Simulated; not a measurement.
Reactions of C₂H₈AlNO, SMILES `C[O][Al]([CH3])[NH2]`.

Program: an electronic-structure code. Geometries: PBE0-D4/def2-TZVP. ΔE: electronic, gas phase. CBS: MP2 limit from def2 TZ/QZ plus the TZ coupled-cluster correction, frozen cores. This one scheme is used for every species, atoms too. For atomizations the MP2-based limit and the directly extrapolated one differ by several kJ/mol either way, and by 10 to 25 for some Ge, Se and Sn compounds, so smaller differences from it don't rank the levels. Functionals use def2-TZVPP. B3LYP here is the variant with VWN-RPA as its local correlation; programs differ in this. No spin–orbit coupling; open shells (•) take unrestricted orbitals. Spin–orbit coupling would lower the free atoms: a little for Al, C, O. One conformer a species, not always the lowest.

```
                                                              reaction  CCSD(T)/CBS(def2) (kcal/mol)
         `C[O][Al]([CH3])[NH2]` + SiH₄ → `C[O][Al]([CH3])[SiH3]` + NH₃                          20.1
`C[O][Al]([CH3])[NH2]` + `OC[SiH2]P` → `COC[SiH2]P` + `C[O][AlH][NH2]`                          19.9
         `C[O][Al]([CH3])[NH2]` + HCl → `[CH3][Al]([NH2])[Cl]` + CH₃OH                          -9.7
        `C[O][Al]([CH3])[NH2]` + NH₃ → `[CH3][Al]([NH2])[NH2]` + CH₃OH                          11.1
   `C[O][Al]([CH3])[NH2]` → `[CH2]` (triplet) + `[CH3][Al]([NH2])[OH]`                             ?
            `C[O][Al]([CH3])[NH2]` + H₂O → `C[O][Al]([CH3])[OH]` + NH₃                         -11.5
                  `C[O][Al]([CH3])[NH2]` → Al• + 2 C• + 8 H• + N• + O•                             ?
```

(1) Fill in the missing values. (An estimate is asked.)

Largest T1 diagnostic: 0.018, for Al•.

Answers

(1) The program gave: `C[O][Al]([CH3])[NH2]` → `[CH2]` (triplet) + `[CH3][Al]([NH2])[OH]`: +89.0 kcal/mol; `C[O][Al]([CH3])[NH2]` → Al• + 2 C• + 8 H• + N• + O•: +1159.3 kcal/mol.

Wall times of runs on species here (2 to 14 atoms): PBE0-D4/def2-TZVPP single point (15 runs), 0.2 to 5.5 s each on 2 to 4 threads; PBE0-D4/def2-TZVP relaxation (15 runs), 0.65 s to 2.7 min each on 2 to 4 threads; CCSD(T)/def2-TZVPP single point (15 runs), 0.25 s to 7.6 min each on 2 to 4 threads, plus one NVIDIA H100 GPU for one of the runs; PBE0-D4/def2-TZVP vibrational analysis (13 runs), 0.8 s to 3.8 min each on 2 to 4 threads. They ran on various AMD EPYC, Arm Neoverse and Intel Xeon processors (where recorded). Some hosts and some GPUs were shared, so the times are rough. The program was a development build.
